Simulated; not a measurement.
## Energy profile

The step: CH₉NSi₂ ([CH3][NH][SiH2][SiH3]) → Si₂H₄ ([SiH][SiH3]) + CH₅N ([CH3][NH2]) (still joined by a long Si–N bond); bonds formed: N2–H4; bonds broken: Si1–H4; bonds weakened to dative contacts: Si1–N2 (atoms numbered as in the saddle structure below).

```xyz
13
angstrom
Si 0.0393 -0.1607 1.3663
N -0.4644 1.2958 0.2774
C 0.2368 1.4658 -0.9732
H 0.4493 1.3926 1.3238
H -1.1992 -0.3269 2.1933
Si 0.2092 -2.1172 0.0688
H -1.4147 1.6446 0.2846
H 1.2952 1.2276 -0.8113
H -0.1310 0.7873 -1.7526
H 0.1715 2.4939 -1.3370
H 0.5849 -3.2499 0.9605
H -1.0537 -2.4793 -0.6401
H 1.2767 -1.9737 -0.9607
```

Electronic energies by CCSD(T) at an estimated basis limit (MP2 extrapolated from triple and quadruple zeta, plus CCSD(T) − MP2 in triple zeta), on PBE0-D4/def2-TZVP structures; CH9NSi2, singlet; no counterpoise correction. Basis: def2-TZVPP and def2-QZVPP; cores frozen in the correlated methods. Extrapolation: Hartree–Fock as exp(−7.88 √X), correlation as X^−2.97.

Question: Give the profile in kJ/mol, counted from the start structure. (An estimate is asked for; the value comes from the calculation.)

Answer: By the calculation:
| point | kJ/mol |
| --- | --- |
| start structure | 0.0 |
| saddle | 283.6 |
| end structure | 119.2 |
| separated: Si2H4 (linked as [SiH][SiH3]; Si1, H5, Si6, H11, H12, H13; singlet) + CH5N (linked as [CH3][NH2]; N2, C3, H4, H7, H8, H9, H10; singlet) | 268.9 |

No T1 diagnostic of these runs exceeds 0.016. The restricted Hartree–Fock reference is unstable towards an unrestricted one at one or more of these structures.

Losses and insertions of silylenes and their heavier kin drive the gas-phase chemistry of silicon and germanium vapour deposition.

For scale, one of the runs: CCSD(T)/def2-TZVPP, 272 basis functions, launched by `dft run in.yaml --threads 4 --pin off --events-out ev --progress --plain --max-ram 9574MiB`. Hardware: 4 CPU threads of an Intel Xeon, shared host. Wall time 2.9 min; peak host memory 6.8 GiB.
